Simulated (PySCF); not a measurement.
Isomers of C7H9N, mass 107.073 u with the commonest isotopes. Theory: PySCF, PBE0-D3(BJ)/def2-SVP geometry optimisation, gas phase. One conformer each, none proved a minimum here; rigid rotors.

Question: Order these by radius of gyration √(Σ m r²/M), largest first.
A. m-toluidine, `c1c(C)cccc1N`
B. `[N:1]#[C:2][C@@H:3]1[CH2:4][CH:5]=[CH:6][CH2:7][CH2:8]1` with C2–C3–C4–C5 -170°, C3–C4–C5–C6 14°, C5–C6–C7–C8 14°, C6–C7–C8–C3 -45°
C. `[CH2:1]=[C:2]([CH3:3])[n:4]1[cH:5][cH:6][cH:7][cH:8]1` with C1–C2–N4–C5 -178°
D. `[NH2:1][CH2:2][c:3]1[cH:4][cH:5][cH:6][cH:7][cH:8]1` with H–N1–C2–C3 58° and -57°, N1–C2–C3–C4 -88°
E. `[NH2:1][CH2:2][C:3]1=[CH:4][C@@H:5]2[C@@H:6]3[C@H:7]1[C@H:8]23` with H–N1–C2–C3 -53° and 63°, N1–C2–C3–C4 116°
F. `[CH2:1]=[CH:2]/[CH:3]=[C:4](\[CH:5]=[CH2:6])[N:7]=[CH2:8]` with C1–C2–C3–C4 179°, C3–C4–C5–C6 -175°, C3–C4–N7–C8 -51°

Answer: F (2.227 Å), B (2.040 Å), D (2.017 Å), A (1.977 Å), C (1.954 Å), E (1.927 Å).

Question: Order these by out-of-plane moment Σ m c² = (Ia + Ib − Ic)/2, smallest first.
A. `[CH2:1]=[CH:2]/[CH:3]=[C:4](\[CH:5]=[CH2:6])[N:7]=[CH2:8]` with C1–C2–C3–C4 179°, C3–C4–C5–C6 -175°, C3–C4–N7–C8 -51°
B. m-toluidine (`Cc1cccc(N)c1`)
C. `[NH2:1][CH2:2][C:3]1=[CH:4][C@@H:5]2[C@@H:6]3[C@H:7]1[C@H:8]23` with H–N1–C2–C3 -53° and 63°, N1–C2–C3–C4 116°
D. `[NH2:1][CH2:2][c:3]1[cH:4][cH:5][cH:6][cH:7][cH:8]1` with H–N1–C2–C3 58° and -57°, N1–C2–C3–C4 -88°
E. `[N:1]#[C:2][C@@H:3]1[CH2:4][CH:5]=[CH:6][CH2:7][CH2:8]1` with C2–C3–C4–C5 -170°, C3–C4–C5–C6 14°, C5–C6–C7–C8 14°, C6–C7–C8–C3 -45° (3-cyclohexene-1-carbonitrile)
F. `[H]/[N:8]=[C:6](/[C@@H:3]([C:2]#[CH:1])[CH:4]=[CH2:5])[CH3:7]` with C2–C3–C4–C5 5°, C2–C3–C6–C7 -48°

Answer: B (1.76 u·Å²), A (4.60 u·Å²), E (10.53 u·Å²), D (18.96 u·Å²), C (29.28 u·Å²), F (56.23 u·Å²).

Question: Order these by dipole moment, largest first.
A. m-toluidine, `Cc1cccc(N)c1`
B. `[N:1]#[C:2][C@@H:3]1[CH2:4][CH:5]=[CH:6][CH2:7][CH2:8]1` with C2–C3–C4–C5 -170°, C3–C4–C5–C6 14°, C5–C6–C7–C8 14°, C6–C7–C8–C3 -45°
C. `[NH2:1][CH2:2][C:3]1=[CH:4][C@@H:5]2[C@@H:6]3[C@H:7]1[C@H:8]23` with H–N1–C2–C3 -53° and 63°, N1–C2–C3–C4 116°
D. `[NH2:1][CH2:2][c:3]1[cH:4][cH:5][cH:6][cH:7][cH:8]1` with H–N1–C2–C3 58° and -57°, N1–C2–C3–C4 -88° (benzylamine)
E. `[CH2:1]=[C:2]([CH3:3])[n:4]1[cH:5][cH:6][cH:7][cH:8]1` with C1–C2–N4–C5 -178°

Answer: B (4.00 D), C (2.01 D), A (1.71 D), E (1.44 D), D (1.19 D).

```json
{"SMILES": "N#C[C@@H]1CC=CCC1", "point group": "C1", "Ia (u·Å²)": "110.34", "Ib (u·Å²)": "345.73", "Ic (u·Å²)": "435.01", "κ": "-0.82", "μa (D)": "3.96", "μb (D)": "0.15", "μc (D)": "0.51"}
{"SMILES": "NCC1=C[C@@H]2[C@@H]3[C@H]1[C@H]23", "point group": "C1", "Ia (u·Å²)": "98.86", "Ib (u·Å²)": "328.12", "Ic (u·Å²)": "368.42", "κ": "-0.91", "μa (D)": "1.77", "μb (D)": "0.89", "μc (D)": "0.35"}
{"SMILES": "NCc1ccccc1", "point group": "Cs", "Ia (u·Å²)": "110.05", "Ib (u·Å²)": "344.32", "Ic (u·Å²)": "416.46", "κ": "-0.85", "μa (D)": "1.07", "μb (D)": "0.00", "μc (D)": "0.52"}
{"SMILES": "Cc1cccc(N)c1", "point group": "–", "Ia (u·Å²)": "138.76", "Ib (u·Å²)": "281.48", "Ic (u·Å²)": "416.71", "κ": "-0.52", "μa (D)": "1.11", "μb (D)": "1.00", "μc (D)": "0.83"}
{"SMILES": "[H]/N=C(\\C)[C@@H](C#C)C=C", "point group": "C1", "Ia (u·Å²)": "199.47", "Ib (u·Å²)": "294.24", "Ic (u·Å²)": "381.26", "κ": "-0.35", "μa (D)": "0.16", "μb (D)": "0.33", "μc (D)": "2.01"}
{"SMILES": "Cc1ccc(N)cc1", "point group": "Cs", "Ia (u·Å²)": "92.25", "Ib (u·Å²)": "347.76", "Ic (u·Å²)": "436.46", "κ": "-0.86", "μa (D)": "1.30", "μb (D)": "0.01", "μc (D)": "0.98"}
{"SMILES": "C=C/C=C(\\C=C)N=C", "point group": "C1", "Ia (u·Å²)": "162.96", "Ib (u·Å²)": "372.90", "Ic (u·Å²)": "526.66", "κ": "-0.63", "μa (D)": "0.28", "μb (D)": "0.66", "μc (D)": "0.98"}
{"SMILES": "C=C(C)n1cccc1", "point group": "–", "Ia (u·Å²)": "108.10", "Ib (u·Å²)": "302.33", "Ic (u·Å²)": "407.21", "κ": "-0.75", "μa (D)": "1.35", "μb (D)": "0.52", "μc (D)": "0.01"}
```

Timing: 8 timed runs behind this (PBE0-D3(BJ)/def2-SVP geometry optimisation; inputs of 17 atoms) needed 36 s to 4.4 min of wall time each (median 69 s), on one thread of Arm Neoverse N1 (where recorded). Some hosts were shared, so the times are rough.
